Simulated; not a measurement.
Born–Oppenheimer molecular dynamics of CH₈AlNO (12 atoms, charge 0, multiplicity 1). It starts from a rough guess of a transition structure, not a stationary point.

Theory: UKS PBE/STO-3G.

| Item | Value |
| --- | --- |
| ensemble | NVE (velocity Verlet) |
| time step | 0.5 fs |
| steps asked | 150 |
| starting velocities drawn for | 100 K |
| seed | 858743 |

Frames 2.5 fs apart, positions in Å.

Velocities at 0.0 fs (Å/ps):

```
Al -2.09 2.17 -0.18
O 3.73 0.06 0.91
C 3.12 -4.34 1.83
N -2.54 -1.09 -0.98
H -6.62 -6.82 -8.61
H 2.17 2.75 9.80
H 11.14 8.98 0.70
H 1.53 1.87 -13.83
H -16.95 1.92 -1.77
H -4.81 1.93 10.12
H 4.25 -3.26 -18.38
H 3.99 0.66 3.98
```

```xyz
12
Properties=species:S:1:pos:R:3 time_fs=0.0 energy_less_start_eV=0.000 T=100
Al -0.209 0.068 -0.122
O 1.700 1.112 -0.190
C -0.227 -1.621 0.921
N -1.117 0.545 -1.569
H 0.798 1.564 0.601
H -0.069 1.685 1.052
H 2.632 1.088 -0.002
H -0.186 -1.425 1.996
H 0.607 -2.291 0.695
H -1.144 -2.186 0.734
H -2.025 0.238 -1.887
H -0.761 1.224 -2.230
12
Properties=species:S:1:pos:R:3 time_fs=2.5 energy_less_start_eV=-0.321 T=344
Al -0.211 0.074 -0.122
O 1.695 1.112 -0.189
C -0.221 -1.629 0.923
N -1.121 0.541 -1.568
H 0.848 1.565 0.578
H -0.070 1.653 1.049
H 2.733 1.080 0.038
H -0.181 -1.414 1.982
H 0.586 -2.297 0.680
H -1.164 -2.186 0.757
H -2.045 0.210 -1.939
H -0.739 1.253 -2.238
12
Properties=species:S:1:pos:R:3 time_fs=5.0 energy_less_start_eV=-0.786 T=705
Al -0.208 0.083 -0.120
O 1.679 1.112 -0.190
C -0.222 -1.629 0.919
N -1.122 0.536 -1.566
H 1.015 1.594 0.557
H -0.084 1.539 0.983
H 2.760 1.026 0.105
H -0.166 -1.396 2.010
H 0.610 -2.327 0.651
H -1.179 -2.183 0.776
H -2.047 0.172 -1.978
H -0.725 1.282 -2.232
12
Properties=species:S:1:pos:R:3 time_fs=7.5 energy_less_start_eV=-1.449 T=1213
Al -0.202 0.093 -0.115
O 1.664 1.111 -0.191
C -0.224 -1.624 0.913
N -1.124 0.532 -1.567
H 1.236 1.637 0.553
H -0.124 1.348 0.866
H 2.608 0.952 0.156
H -0.140 -1.387 2.015
H 0.616 -2.336 0.632
H -1.175 -2.172 0.792
H -1.979 0.141 -1.989
H -0.748 1.272 -2.184
12
Properties=species:S:1:pos:R:3 time_fs=10.0 energy_less_start_eV=-1.110 T=956
Al -0.195 0.105 -0.107
O 1.649 1.106 -0.198
C -0.223 -1.617 0.904
N -1.121 0.527 -1.565
H 1.420 1.723 0.593
H -0.215 1.151 0.772
H 2.488 0.825 0.214
H -0.107 -1.393 1.974
H 0.579 -2.312 0.633
H -1.169 -2.164 0.802
H -1.916 0.081 -2.012
H -0.779 1.285 -2.150
12
Properties=species:S:1:pos:R:3 time_fs=12.5 energy_less_start_eV=-1.355 T=1143
Al -0.188 0.112 -0.101
O 1.629 1.103 -0.208
C -0.221 -1.604 0.890
N -1.114 0.519 -1.558
H 1.544 1.822 0.604
H -0.363 1.124 0.852
H 2.499 0.604 0.283
H -0.071 -1.397 1.941
H 0.554 -2.303 0.632
H -1.172 -2.159 0.805
H -1.884 -0.020 -2.066
H -0.810 1.348 -2.155
12
Properties=species:S:1:pos:R:3 time_fs=15.0 energy_less_start_eV=-1.512 T=1265
Al -0.181 0.115 -0.096
O 1.618 1.100 -0.209
C -0.220 -1.588 0.871
N -1.105 0.511 -1.554
H 1.627 1.861 0.522
H -0.541 1.231 1.058
H 2.407 0.413 0.264
H -0.037 -1.386 1.951
H 0.570 -2.334 0.608
H -1.177 -2.144 0.803
H -1.794 -0.103 -2.106
H -0.870 1.377 -2.145
12
Properties=species:S:1:pos:R:3 time_fs=17.5 energy_less_start_eV=-1.217 T=1036
Al -0.178 0.123 -0.085
O 1.615 1.087 -0.206
C -0.214 -1.574 0.849
N -1.097 0.502 -1.555
H 1.685 1.861 0.418
H -0.683 1.294 1.201
H 2.186 0.338 0.164
H -0.019 -1.373 1.946
H 0.572 -2.354 0.576
H -1.179 -2.113 0.799
H -1.644 -0.157 -2.123
H -0.958 1.357 -2.106
12
Properties=species:S:1:pos:R:3 time_fs=20.0 energy_less_start_eV=-1.101 T=949
Al -0.180 0.139 -0.067
O 1.606 1.070 -0.210
C -0.200 -1.565 0.828
N -1.085 0.491 -1.553
H 1.749 1.884 0.388
H -0.747 1.250 1.204
H 2.021 0.262 0.114
H -0.017 -1.365 1.895
H 0.534 -2.335 0.547
H -1.183 -2.065 0.788
H -1.496 -0.239 -2.163
H -1.047 1.370 -2.085
12
Properties=species:S:1:pos:R:3 time_fs=22.5 energy_less_start_eV=-1.604 T=1335
Al -0.188 0.162 -0.043
O 1.588 1.055 -0.226
C -0.183 -1.559 0.807
N -1.071 0.476 -1.549
H 1.827 1.866 0.413
H -0.727 1.111 1.075
H 2.003 0.116 0.177
H -0.016 -1.359 1.854
H 0.505 -2.325 0.508
H -1.191 -2.005 0.767
H -1.348 -0.329 -2.223
H -1.134 1.413 -2.079
12
Properties=species:S:1:pos:R:3 time_fs=25.0 energy_less_start_eV=-1.333 T=1128
Al -0.201 0.190 -0.017
O 1.570 1.033 -0.242
C -0.166 -1.552 0.783
N -1.058 0.459 -1.550
H 1.896 1.763 0.446
H -0.677 0.983 0.928
H 2.007 0.114 0.240
H 0.000 -1.354 1.861
H 0.516 -2.360 0.450
H -1.200 -1.940 0.734
H -1.174 -0.345 -2.251
H -1.215 1.392 -2.043
12
Properties=species:S:1:pos:R:3 time_fs=27.5 energy_less_start_eV=-1.715 T=1419
Al -0.214 0.215 0.002
O 1.557 1.001 -0.254
C -0.148 -1.545 0.758
N -1.043 0.438 -1.554
H 1.929 1.631 0.468
H -0.707 1.059 0.991
H 1.991 0.248 0.238
H 0.030 -1.372 1.863
H 0.521 -2.389 0.399
H -1.202 -1.881 0.693
H -0.992 -0.300 -2.265
H -1.288 1.323 -1.993
```

Of the whole run (75 fs, mean temperature of the second half 1032 K): The conserved energy stayed within 0.95 meV per atom of its start (net change -0.44 meV per atom), so the integration is sound. The system heated up, since it started high on the potential surface and ran downhill. A run of 0.075 ps of so small a system gives no equilibrium averages. The orbitals stay closed-shell, which can raise the energy where a bond breaks towards radicals; this wasn't checked here. Limits of this set-up: minimal basis.

The run took 3.8 min on 1 CPU thread of a shared host.
